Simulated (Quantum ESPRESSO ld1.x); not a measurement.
Ra+, configuration [Rn] 7s1. Calculated with ld1.x of Quantum ESPRESSO 7.5: Dirac Kohn-Sham, revPBE, spin-unpolarised, spherical densities, point nucleus.

Spin-orbit splittings of the eigenvalues, e(l+1/2) - e(l-1/2), with zeta = 2 splitting/(2l+1) and mean radii in bohr:

| shell | occ. | splitting (eV) | zeta (eV) | <r> j=l-1/2 | <r> j=l+1/2 |
|---|---|---|---|---|---|
| 2p | 6 | ? | ? | 0.04921 | 0.05890 |
| 3p | 6 | 700.4 | 466.9 | 0.1480 | 0.1655 |
| 3d | 10 | 145.1 | 58.06 | 0.1431 | 0.1484 |
| 4p | 6 | 178.3 | 118.9 | 0.3429 | 0.3785 |
| 4d | 10 | 33.10 | 13.24 | 0.3779 | 0.3888 |
| 4f | 14 | 8.229 | 2.351 | 0.3850 | 0.3907 |
| 5p | 6 | 39.06 | 26.04 | 0.7682 | 0.8494 |
| 5d | 10 | 5.545 | 2.218 | 0.9791 | 1.010 |
| 6p | 6 | 5.668 | 3.779 | 1.909 | 2.156 |
| 6d | 0 | 0.3366 | 0.1346 | 3.498 | 3.653 |
| 7p | 0 | 0.6104 | 0.4070 | 5.374 | 5.954 |

Estimate the 2p splitting.

Answer. 3077 eV (zeta = 2051 eV).

Cost: the calculation behind this took 0.82 s of wall time on one thread (processor not recorded).
